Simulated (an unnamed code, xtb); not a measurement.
**Two structures of CH3AlZn**

Structure a: a singlet given by its coordinates. Structure b: `[Al][CH2][ZnH]`, a singlet. Both are isolated molecules in the gas phase, relaxed with PBE0-D3(BJ)/def2-SVP.

a (Å):

```xyz
6

C     0.4270    1.0755   -0.7341
Al    1.4335   -0.0181    0.6083
Zn   -0.1932    0.6284    2.9137
H    -0.6290    0.7632   -0.8343
H     0.4181    2.1532   -0.4865
H     0.8871    0.9794   -1.7350
```

Close contacts (Å): C1–Al2 2.00, Al2–Zn3 2.89, C1–H4 1.11, C1–H5 1.11, C1–H6 1.11.

b (Å):

```xyz
6

C     1.1306   -1.6028    0.1953
Al    2.8883   -2.2348   -0.4098
Zn   -0.4737   -2.2301   -0.6989
H     1.1110   -0.4932    0.1291
H     1.0111   -1.8631    1.2695
H    -1.7504   -2.7354   -1.4179
```

Energies in hartree; the thermal terms are from PBE0-D3(BJ)/def2-SVP harmonic frequencies (ideal gas, rigid rotor, one conformer each, 298.15 K, 1 atm) and include the zero-point energy:

```
                                a            b
E, CCSD(T)/def2-TZVP  −2060.193777  −2060.180894
   zero-point energy      0.034232      0.030090
        H(298 K) − E      0.040967      0.036061
        G(298 K) − E      0.003208      0.001450
```

Question: Work out ΔE, ΔE₀, ΔH and ΔG for a → b in kcal/mol (1 Eh = 627.51 kcal/mol) and the equilibrium ratio [b]/[a].

Answer: 1. ΔE = −2060.180894 − (−2060.193777) = +0.012883 Eh = +8.08 kcal/mol.
2. ΔE₀ = ΔE + ΔZPE = +0.012883 + (−0.004142) Eh = +5.49 kcal/mol.
3. ΔH = ΔE + (−0.004906) Eh = +5.01 kcal/mol.
4. ΔG = ΔE + (−0.001758) Eh = +6.98 kcal/mol, so ΔS = (ΔH − ΔG)/T = −27.7 J/(mol K).
5. kT = 0.9442 mEh, so K = [b]/[a] = exp(−ΔG/kT) = exp(−11.78) ≈ 7.6 × 10^−6.

Structure a is favoured at this temperature. An error of 1 kcal/mol in ΔG would change K by a factor of 5.4. Mirror images and further conformers aren't counted.

Other levels gave ΔE = +6.6 (PBE0-D3(BJ)/def2-SVP); +10.4 (HF/def2-TZVP); +3.2 (MP2/def2-TZVP) kcal/mol. The correlated steps freeze 11 core orbitals; the last core shell of Zn is correlated, in a basis made for valence electrons. Programs: unnamed code.

The unnamed code was a development build.
